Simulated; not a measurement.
Reaction (ligand exchange at the Al–C bond): `[CH3][Al]([SH])[SH]` + NH₃ → `[NH2][Al]([SH])[SH]` + CH₄

Calculated with an electronic-structure code (gas phase, PBE0-D4/def2-TZVP geometries, no zero-point term in ΔE). CCSD(T)/CBS is frozen-core, at the limit of the def2 triple- and quadruple-zeta sets. DFT in def2-TZVPP. B3LYP here is the variant with VWN-RPA as its local correlation; programs differ in this. One conformer a species, not always the lowest.

```csv
level,ΔE (kJ/mol),difference from CCSD(T)/CBS
r2SCAN-D4,-88.8,-0.4
PBE0-D4,-82.7,5.7
B3LYP-D4,-90.1,-1.7
ωB97X-V,-88.3,0.1
ωB97M-V,-86.4,2.0
r2SCAN,-88.9,-0.5
PBE0,-82.9,5.5
B3LYP,-90.1,-1.7
HF/def2-TZVPP,-98.6,-10.2
MP2/def2-TZVPP,-90.3,-1.9
SCS-MP2/def2-TZVPP,-92.2,-3.8
CCSD(T)/def2-TZVPP,-88.2,0.2
HF/def2-QZVPP,-98.9,-10.5
CCSD(T)/def2-QZVPP,-88.4,0.0
MP2/CBS(def2),-89.8,-1.4
CCSD/CBS(def2),-90.2,-1.8
CCSD(T)/CBS,-88.4,0
```

Largest T1 diagnostic among the species: 0.011.

In def2-TZVPP, CCSD(T) changes the Hartree–Fock value by +10.4 kJ/mol (the triples alone add +1.6 kJ/mol) and MP2 changes it by +8.2 kJ/mol.

CCSD(T)/CBS has its own doubt, a few kJ/mol and more with outer-core shells, so smaller differences from it don't rank the levels.

Wall times of runs on species here (4 to 9 atoms): B97M-V/def2-TZVPP single point (3 runs), 1 to 9 s each on 2 threads; CCSD(T)/def2-QZVPP single point (4 runs), 4.8 to 17 s each on 2 threads, plus one NVIDIA H100 GPU for 2 of the runs. The processor was AMD EPYC 7R13 (where recorded). Some hosts and some GPUs were shared, so the times are rough. The program was a development build.
